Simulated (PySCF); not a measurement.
PySCF was given this input:
```python
from pyscf import gto, scf, dft

mol = gto.M(
    atom='''
Si   -0.032918   -0.577132   -0.910855
Ge    1.889883    0.459814   -0.074031
Ge   -1.875220   -0.202294    0.479943
H     0.201377   -2.018612   -1.037858
H    -0.321845   -0.070995   -2.255969
H     2.465102    1.540866   -0.940497
H     1.715043    1.139861    1.253068
H     3.058806   -0.451648    0.157952
H    -2.841105   -1.345498    0.582127
H    -2.749409    0.953267    0.091426
H    -1.536318    0.091987    1.912513
''',
    basis='sto-3g',
    charge=0,
    spin=0,
    verbose=4,
    max_memory=1800,
)

mf = dft.RKS(mol)
mf.xc = 'pbe'
mf = mf.density_fit(auxbasis='def2-universal-jkfit')
mf.kernel()
```

### Question
What does this run give for the HOMO-LUMO gap, nuclear repulsion energy, dipole moment, Mulliken (on the basis functions themselves) charges in atom order, number of basis functions?

### Answer

| Item | Result |
|---|---|
| HOMO-LUMO gap | 6.73 eV |
| nuclear repulsion energy | 482.4467 Eh |
| dipole moment | 0.45 D |
| Mulliken (on the basis functions themselves) charges in atom order | Si1 0.36, Ge2 0.11, Ge3 0.11, H4 -0.10, H5 -0.10, H6 -0.06, H7 -0.06, H8 -0.06, H9 -0.06, H10 -0.06, H11 -0.06 |
| number of basis functions | 53 |
